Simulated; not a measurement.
Reactions of `C[SiH2][AsH2]`.

Computed with an electronic-structure code on PBE0-D4/def2-TZVP structures; ΔE is electronic, products minus reactants. CCSD(T)/CBS adds triple-zeta CCSD(T) − MP2 to the extrapolated MP2 energy (def2 sets, frozen cores). This one scheme is used for every species. Functionals use def2-TZVPP. Elements past krypton have def2 core potentials. For As, Ge, Sn outer-core shells are correlated without core-valence functions, which leaves a few kJ/mol of doubt a bond. Scalar relativity is left out up to krypton. Each species was taken in one conformer, which may not be the lowest.

```tsv
reaction	CCSD/CBS(def2) (kcal/mol)	ωB97X-V (kcal/mol)	PBE-D4 (kcal/mol)
`C[SiH2][AsH2]` + `BSC#C` → `C#CSB[SiH2]C` + `[AsH3]`	9.8	8.9	8.2
`C[SiH2][AsH2]` + CH₃SH → `CS[AsH2]` + `C[SiH3]`	3.8	3.1	3.1
`C[SiH2][AsH2]` + `[OH][SnH]([Cl])[Cl]` → `C[O][SnH]([Cl])[Cl]` + `[SiH3][AsH2]`	23.2	21.9	22.7
`C[SiH2][AsH2]` + H₂ → `[AsH3]` + `C[SiH3]`	1.7	1.4	4.3
`C[SiH2][AsH2]` + `BCCN` → `BCC[SiH2]C` + `N[AsH2]`	2.5	2.0	4.0
`C[SiH2][AsH2]` + BH₃ → `B[AsH2]` + `C[SiH3]`	0.3	0.3	-0.5
`C[SiH2][AsH2]` + `CBC[SiH2]C` → `C[SiH2][SiH2][AsH2]` + `CBCC`	14.7	13.8	11.9
`C[SiH2][AsH2]` + `[SiH3][GeH2][SH]` → `C[SiH2][GeH2][SH]` + `[SiH3][AsH2]`	-0.3	-0.5	-0.8
`C[SiH2][AsH2]` + `[CH3][GeH3]` → `C[SiH2][GeH2][CH3]` + `[AsH3]`	4.1	3.8	3.2
`C[SiH2][AsH2]` + `[SiH3][CH2][AlH][Cl]` → `C[SiH]([SiH3])[AsH2]` + `[CH3][AlH][Cl]`	1.1	0.6	-2.5
```

(1) Give the CCSD(T)/CBS values in the same order. (An estimate is asked.)

Largest T1 diagnostic: 0.014, for `B[AsH2]`.

Answers

(1) The calculation gave: 9.0, 3.6, 23.2, 3.0, 2.5, 0.2, 14.7, -0.5, 4.1, 0.8 kcal/mol.

Wall times of runs on species here (2 to 16 atoms): PBE-D4/def2-TZVPP single point (26 runs), 0.1 to 7 s each on 2 to 4 threads, plus one NVIDIA H100 GPU for one of the runs; PBE0-D4/def2-TZVP vibrational analysis (19 runs), 0.15 s to 5.2 min each on 2 to 4 threads. They ran on various AMD EPYC, Arm Neoverse and Intel Xeon processors (where recorded). Some hosts and some GPUs were shared, so the times are rough. The program was a development build.
